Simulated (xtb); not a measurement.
xtb input (GFN2-xTB):

```bash
xtb mol.xyz --gfn 2 --ohess tight --chrg -1 --uhf 0
```
mol.xyz:
```
3

N      1.14571691     0.02395554     0.02037668
C     -0.01838799    -0.00776397    -0.02281474
O     -1.17209728    -0.06719333    -0.00790072
```

Output:

```
           -------------------------------------------------
          |                Calculation Setup                |
           -------------------------------------------------

           -------------------------------------------------
          |                 G F N 2 - x T B                 |
           -------------------------------------------------

        Reference                      10.1021/acs.jctc.8b01176
      * Hamiltonian:
        H0-scaling (s, p, d)           1.850000    2.230000    2.230000
        zeta-weighting                 0.500000
      * Dispersion:
        s8                             2.700000
        a1                             0.520000
        a2                             5.000000
        s9                             5.000000
      * Repulsion:
        kExp                           1.500000    1.000000
        rExp                           1.000000
      * Coulomb:
        alpha                          2.000000
        third order                    shell-resolved
        anisotropic                    true
        a3                             3.000000
        a5                             4.000000
        cn-shift                       1.200000
        cn-exp                         4.000000
        max-rad                        5.000000

          ...................................................
          :                      SETUP                      :
          :.................................................:
          :  # basis functions                  12          :
          :  # atomic orbitals                  12          :
          :  # shells                            6          :
          :  # electrons                        16          :
          :  max. iterations                   250          :
          :  Hamiltonian                  GFN2-xTB          :
          :  restarted?                      false          :
          :  GBSA solvation                  false          :
          :  PC potential                    false          :
          :  electronic temp.          300.0000000     K    :
          :  accuracy                    1.0000000          :
          :  -> integral cutoff          0.2500000E+02      :
          :  -> integral neglect         0.1000000E-07      :
          :  -> SCF convergence          0.1000000E-05 Eh   :
          :  -> wf. convergence          0.1000000E-03 e    :
          :  Broyden damping             0.4000000          :
          :  net charge                         -1          :
          :  unpaired electrons                  0          :
          ...................................................

 iter      E             dE          RMSdq      gap      omega  full diag
   1     -9.4582858 -0.945829E+01  0.808E+00    7.87       0.0  T
   2     -9.4667429 -0.845707E-02  0.442E+00    7.32       1.0  T
   3     -9.4594893  0.725360E-02  0.266E+00    7.69       1.0  T
   4     -9.4713933 -0.119040E-01  0.319E-01    7.40       1.0  T
   5     -9.4713976 -0.431830E-05  0.793E-02    7.40       1.0  T
   6     -9.4713977 -0.381681E-07  0.867E-03    7.40       6.7  T
[...]
 q only:       -0.010       0.031       0.006
   full:       -0.338       0.018       0.002       0.860
Molecule has the following symmetry elements: (Cinf) (sigma)
It seems to be the Cinfv point group
molecular quadrupole (traceless):
                xx          xy          yy          xz          yz          zz
 q only:       -6.264      -0.370       3.125      -0.113      -0.005       3.139
  q+dip:       -7.341      -0.418       3.662      -0.130      -0.005       3.678
   full:       -8.575      -0.491       4.278      -0.152      -0.006       4.297

           -------------------------------------------------
          |                Geometry Summary                 |
           -------------------------------------------------

      molecular mass/u    :       42.0168440
   center of mass at/Å    :       -0.0724037      -0.0192657      -0.0041369
  moments of inertia/u·Å² :        0.7666457E-08   0.4243655E+02   0.4243655E+02
rotational constants/cm⁻¹ :        0.2198882E+10   0.3972432E+00   0.3972432E+00

 * 1 selected distances

     #   Z          #   Z                                           value/Å
     1   7 N        2   6 C                                       1.1682308 (max)

 * 1 distinct bonds (by element types)

   Z      Z             #   av. dist./Å        max./Å        min./Å
   6 C    7 N           1     1.1682308     1.1682308     1.1682308

           -------------------------------------------------
          |               Frequency Printout                |
           -------------------------------------------------
 vibrational frequencies (cm⁻¹)
eigval :        0.00     0.00     0.00     0.00     0.00   537.55
eigval :      537.85  1318.44  2464.97
 reduced masses (amu)
   1: 15.00   2: 15.56   3: 14.19   4: 14.18   5: 13.61   6: 12.84   7: 12.84   8: 15.06
   9: 12.76
 IR intensities (km·mol⁻¹)
   1:  1.32   2:  1.77   3: 23.21   4: 23.33   5: 22.88   6: 71.79   7: 71.85   8: 56.30
   9:889.31
 Raman intensities (Ä⁴*amu⁻¹)
   1:  0.00   2:  0.00   3:  0.00   4:  0.00   5:  0.00   6:  0.00   7:  0.00   8:  0.00
   9:  0.00
 output can be read by thermo (or use thermo option).
 writing <g98.out> molden fake output.
 recommended (thermochemical) frequency scaling factor: 1.0
           -------------------------------------------------
          |             Thermodynamic Functions             |
           -------------------------------------------------

cin symmetry found (for desy threshold:  0.10E+00) used in thermo

          ...................................................
          :                      SETUP                      :
          :.................................................:
          :  # frequencies                           4      :
          :  # imaginary freq.                       0      :
          :  linear?                              true      :
          :  only rotor calc.                    false      :
          :  symmetry                              cin      :
          :  rotational number                       1      :
          :  scaling factor                  1.0000000      :
          :  rotor cutoff                   50.0000000 cm⁻¹ :
          :  imag. cutoff                  -20.0000000 cm⁻¹ :
          :.................................................:

    mode    ω/cm⁻¹     T·S(HO)/kcal·mol⁻¹    T·S(FR)/kcal·mol⁻¹   T·S(vib)
   ------------------------------------------------------------------------
   ------------------------------------------------------------------------

   temp. (K)  partition function   enthalpy   heat capacity  entropy
                                   cal/mol     cal/K/mol   cal/K/mol   J/K/mol
 298.15  VIB   1.17                  254.665      2.475      1.166
         ROT   522.                  592.502      1.987     14.422
         INT   610.                  847.166      4.462     15.588
         TR   0.264E+27             1481.254      4.968     37.117
         TOT                        2328.4201     9.4300    52.7042   220.5143

       T/K    H(0)-H(T)+PV         H(T)/Eh          T*S/Eh         G(T)/Eh
   ------------------------------------------------------------------------
    298.15    0.371057E-02    0.147797E-01    0.250415E-01   -0.102617E-01
Note: The following floating-point exceptions are signalling: IEEE_DENORMAL
normal termination of xtb
   ------------------------------------------------------------------------

         :::::::::::::::::::::::::::::::::::::::::::::::::::::
         ::                  THERMODYNAMIC                  ::
         :::::::::::::::::::::::::::::::::::::::::::::::::::::
         :: total free energy          -9.343199376110 Eh   ::
         ::.................................................::
         :: total energy               -9.332937651383 Eh   ::
         :: zero point energy           0.011069161550 Eh   ::
         :: G(RRHO) w/o ZPVE           -0.021330886277 Eh   ::
         :: G(RRHO) contrib.           -0.010261724727 Eh   ::
         :::::::::::::::::::::::::::::::::::::::::::::::::::::

optimized geometry written to: xtbopt.xyz

           -------------------------------------------------
          | TOTAL ENERGY               -9.332937651383 Eh   |
          | TOTAL ENTHALPY             -9.318157916201 Eh   |
          | TOTAL FREE ENERGY          -9.343199376110 Eh   |
          | GRADIENT NORM               0.000309671953 Eh/α |
          | HOMO-LUMO GAP               7.029295726463 eV   |
           -------------------------------------------------

------------------------------------------------------------------------
------------------------------------------------------------------------
 total:
 SCF:
 ANC optimizer:
 analytical hessian:
```
